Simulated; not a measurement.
Species: the radium ion Ra+. Configuration: [Rn] 7s1. Calculated with a radial shooting solver on a logarithmic mesh with Libxc functionals: non-relativistic Kohn-Sham, exchange-only LDA, spin-polarised, spherical densities, point nucleus; open shells are filled with parallel spins first (spin-orbit coupling, left out, can overturn this in heavy ions); relativity is left out, which matters for an element this heavy.

Unscreened Slater integrals over Kohn-Sham orbitals (hartree). They are taken over the spin-up orbitals.

| integral | value |
|---|---|
| F0(7s,7s) | 0.18843 |
| F0(7s,6p) | 0.23096 |
| G1(7s,6p) | 0.018031 |
| F0(7s,6s) | 0.23438 |
| G0(7s,6s) | 0.010116 |
| F0(7s,5d) | 0.24537 |
| G2(7s,5d) | 0.0069612 |
| F0(6p,6p) | 0.41843 |
| F2(6p,6p) | 0.22811 |
| F0(6p,6s) | 0.44476 |
| G1(6p,6s) | 0.30198 |
| F0(6p,5d) | 0.51590 |
| F2(6p,5d) | 0.16099 |
| G1(6p,5d) | 0.044678 |
| G3(6p,5d) | 0.043405 |
| F0(6s,6s) | 0.47831 |
| F0(6s,5d) | 0.57680 |
| G2(6s,5d) | 0.068909 |
| F0(5d,5d) | 0.91199 |
| F2(5d,5d) | 0.48382 |
| F4(5d,5d) | 0.32849 |

The calculation behind this needed 0.35 s (wall time) on one thread (processor not recorded).
